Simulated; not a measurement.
Species: Rf III. Configuration: [Rn] 5f14 7s2 (the NIST ground configuration).

Method: non-relativistic Kohn-Sham, PBE, spin-polarised, spherical densities, point nucleus; relativity is left out, which matters for an element this heavy; computed with a radial shooting solver on a logarithmic mesh with Libxc functionals.

Energy parts (eV):
total: -934459.49
kinetic: 934294.62
electron-nucleus: -2215532.79
Hartree: 361270.02
exchange-correlation: -14491.34

Orbitals (lengths in bohr, moments of r in powers of bohr; r(max) is where P^2 peaks; r(90%) holds 90 % of the orbital's charge):
| orbital | occ. | eigenvalue (eV) | <r^2> | <r> | r(max) | r(90%) |
|---|---|---|---|---|---|---|
| 1s | 2 | -129604.8 | 0.0002819 | 0.01453 | 0.009651 | 0.0258 |
| 2s | 2 | -23056.50 | 0.004288 | 0.06052 | 0.05204 | 0.0926 |
| 2p | 6 | -22400.59 | 0.003138 | 0.05096 | 0.04021 | 0.0821 |
| 3s | 2 | -6058.263 | 0.02536 | 0.1493 | 0.1396 | 0.217 |
| 3p | 6 | -5728.402 | 0.02299 | 0.1411 | 0.1304 | 0.209 |
| 3d | 10 | -5111.908 | 0.01719 | 0.1217 | 0.1011 | 0.187 |
| 4s | 2 | -1638.854 | 0.1091 | 0.3117 | 0.2996 | 0.442 |
| 4p | 6 | -1479.834 | 0.1081 | 0.3092 | 0.2953 | 0.443 |
| 4d | 10 | -1181.531 | 0.1041 | 0.3015 | 0.2813 | 0.442 |
| 4f | 14 | -762.8852 | 0.09130 | 0.2813 | 0.2331 | 0.428 |
| 5s | 2 | -379.8129 | 0.4333 | 0.6231 | 0.5967 | 0.876 |
| 5p | 6 | -313.3616 | 0.4628 | 0.6426 | 0.6090 | 0.910 |
| 5d | 10 | -194.3401 | 0.5445 | 0.6931 | 0.6374 | 1.00 |
| 6s | 2 | -68.2899 | 2.150 | 1.389 | 1.267 | 1.97 |
| 5f | 14 | -49.7052 | 0.9140 | 0.8785 | 0.7158 | 1.36 |
| 6p | 6 | -49.1669 | 2.655 | 1.539 | 1.373 | 2.21 |
| 7s | 2 | -17.2775 | 12.21 | 3.318 | 3.046 | 4.69 |

The highest occupied level is 7s at -17.277 eV. The density falls to 0.001 e/bohr^3 at r = 4.67 bohr.

The calculation behind this took 0.42 s of wall time on one thread (processor not recorded).
